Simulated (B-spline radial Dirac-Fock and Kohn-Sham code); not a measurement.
Model: Dirac-Fock energy differences between relaxed states, corrected for Breit and QED terms. Program: a radial B-spline solver. Free neutral atoms.

Question: Order these X-ray lines by photon energy, lowest first.
A. Fr Lα1
B. Md Lβ2
C. Rb Kα2
D. Es Lγ2
E. Md Lα1
F. Ir Lγ2

Answer: A (12028.6 eV), F (12841.7 eV), C (13333.9 eV), E (16736.7 eV), B (20315.9 eV), D (25098.7 eV).

Values without a named source are computed, but for edge energies of neutral atoms, which are taken from tables.
